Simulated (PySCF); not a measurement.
Compounds:

A. `P1=C(C#C)P=CP=C1C=C`
B. `C=CC(F)(F)C/C=C(/C)CF`
C. `CC1=C(F)C=C(C(F)(F)F)P1C`

Spectrum 1. 13C{1H} NMR (computed): δ 144.6 (CH), 143.3 (C), 135.6 (CH), 129.2 (C), 125.3 (CH2), 85.3 (CH2), 42.7 (CH2), 27.1 (CH3).

Spectrum 2. 13C{1H} NMR (computed): δ 166.4 (C), 151.1 (C), 141.8 (CH), 141.5 (C), 132.9 (C), 12.9 (CH3), 12.6 (CH3).

Spectrum 3. 13C{1H} NMR (computed): δ 207.6 (C), 191.0 (CH), 187.2 (C), 150.7 (CH), 119.9 (CH2), 112.6 (CH), 92.2 (C).

Level of theory: NMR shieldings at PBE0/pcSseg-1/GIAO, geometry from GFN2-xTB, in PySCF 2.14.0 with density-fitted response routines (non-relativistic, rapidly exchanging positions averaged, no solvent model, a single conformation).

References, each an isolated molecule treated in the same way: TMS for 13C (186.93 ppm). Splittings of carbon signals by F and P are missing where no couplings were computed. Shifts are as computed. Against solution values, carbons near 30 ppm lie about +3 ppm off and those near 130 ppm about +5 ppm. Of 1211 compounds with measured shifts, 218 miss one by over three times the rms of a fit or turn the order of signals round; such compounds aren't used in these exercises.

**Question.** Match each spectrum to its structure.

**Answer.** 1–B, 2–C, 3–A.

- Spectrum 1 (B): 8 13C signals; δC 144.6 is an alkene CH; δC 143.3 is a fully substituted alkene carbon.
- Spectrum 2 (C): 7 13C signals; δC 132.9 is a CF3 carbon; δC 12.6 is a methyl carbon on an unsaturated ring.
- Spectrum 3 (A): 7 13C signals; δC 150.7 is an alkene CH; δC 119.9 is a terminal =CH2 carbon.

Time and hardware: 3 timed runs behind this (PBE0/pcSseg-1 NMR shielding; inputs of 15 to 22 atoms) needed 45 to 71 s of wall time each, on one thread of Arm Neoverse N1 or Arm Neoverse V1 (where recorded). Some hosts were shared with other jobs.
